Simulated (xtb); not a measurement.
xtb input (GFN2-xTB):

```bash
xtb mol.xyz --gfn 2 --ohess tight --chrg 0 --uhf 0
```
mol.xyz:
```
20

C      0.63786577     0.55057475     1.33764877
C      0.22581711     1.54311333     0.21030620
N     -0.32236858     0.86089482    -0.92788342
C     -1.51513946     0.04252312    -0.51496578
C     -1.12945129    -0.92887857     0.61413913
N      0.30841803    -0.85187225     0.95472453
C      1.07924496    -1.15367451    -0.27446462
C      0.70640308    -0.07363454    -1.38999514
H      0.06770698     0.72271882     2.24195192
H      1.68351136     0.64490004     1.60175504
H      1.06278057     2.14097111    -0.15996860
H     -0.55122443     2.22289779     0.59261344
H     -2.28424796     0.73958405    -0.15395623
H     -1.89051033    -0.49018220    -1.30067334
H     -1.66896771    -0.72349742     1.58626524
H     -1.32006190    -1.94010144     0.33110614
H      2.14727349    -1.04186783    -0.11870504
H      0.88045783    -2.17412993    -0.62215536
H      0.23001186    -0.61265294    -2.25363236
H      1.52548881     0.50555033    -1.78376890
```

End of the output:

```
normal termination of xtb

           -------------------------------------------------
          | TOTAL ENERGY              -24.823844935212 Eh   |
          | TOTAL ENTHALPY            -24.636867085209 Eh   |
          | TOTAL FREE ENERGY         -24.672780033843 Eh   |
          | GRADIENT NORM               0.000176202426 Eh/α |
          | HOMO-LUMO GAP               9.213719577218 eV   |
           -------------------------------------------------

------------------------------------------------------------------------
------------------------------------------------------------------------
 total:
 SCF:
 ANC optimizer:
 analytical hessian:
```
